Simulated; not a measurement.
Results of a calculation; reference values are marked as such.
Question: Ionisation of neutral radon, [Rn], to Rn+, [Hg] 6p5, under several functionals. Dirac Kohn-Sham, spin-unpolarised, spherical densities, finite nucleus; open shells fill j = l - 1/2 first; a radial shooting solver on a logarithmic mesh with Libxc functionals. Known Delta-SCF values: PBE 10.694 eV. What does BP86 give, and what is its highest occupied eigenvalue?

Answer: 10.814 eV by Delta-SCF; the 6p3/2 eigenvalue is -6.906 eV. NIST: 10.749 eV (measured).

Beside tabulated values, note that spin-unpolarised runs miss the spin-polarisation part of the exchange energy of open shells.

Timing: 10 timed runs behind this took 0.18 to 0.21 s of wall time each (median 0.19 s), on one thread (processor not recorded).
